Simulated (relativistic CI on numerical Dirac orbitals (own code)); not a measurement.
**What each ingredient does to the levels of Es LXXXVIII**

Base calculation: Dirac-Coulomb-Breit CI, orbitals from a KLI potential per configuration, QED by a radiative potential, unscaled Slater integrals.

CI space (outside the closed core [Ne]): 3s², 3s3p, 3p², 3s3d, 3d², 3p3d, 3p4s, 3s4s, 3d4s, 3s4p, 3s4d, 3s4f, 3s5s, 3s5p, 4s², 3s5d. Levels of other configurations are missing.

The lowest level and the first level of each name with at least 55 % of one term (blank where a level has no safe partner in the second run):

```csv
Level,Base (eV),Shift (eV)
3s² ¹S0,0.00,0.00
3s3p ³P°0,230.05,+1.32
3s3p ³P°1,254.63,-1.12
3p² ³P0,543.30,-1.86
3s3p ³P°2,1785.97,+1.35
3s3p ¹P°1,1840.24,-3.89
3p² ³P1,2076.53,+0.38
3s3d ³D1,2094.50,-0.02
3p3d ³F°2,2339.11,+2.17
3s3d ³D3,2410.22,+0.04
3s3d ¹D2,2434.66,-2.62
3p² ³P2,3641.75,-0.40
3p² ¹S0,3670.93,-2.93
3p3d ³P°1,3932.46,-1.63
```

At this charge energies of transitions that change n are usually good to better than 1 %, and those within a shell (Δn = 0) to a few per cent.

Q: One thing was changed in a second run, which moved the levels as shown. Which?
A. configuration mixing switched off
B. valence Slater integrals scaled by 0.9
C. QED terms removed
D. Breit term removed

A: B. Valence Slater integrals scaled by 0.9. Scaling acts on the splittings between terms and on the mixing, and leaves the fine structure of pure LS terms nearly alone; in jj coupling it moves the levels of one term differently.

LS names give the leading component of a level, which can be under half, so a name can repeat, a term be missing and a line seem to break the LS rules.

Time and hardware: of two timed runs behind this, the shorter needed 1.5 s of wall time and the longer 1.6 s, on one thread (processor not recorded).
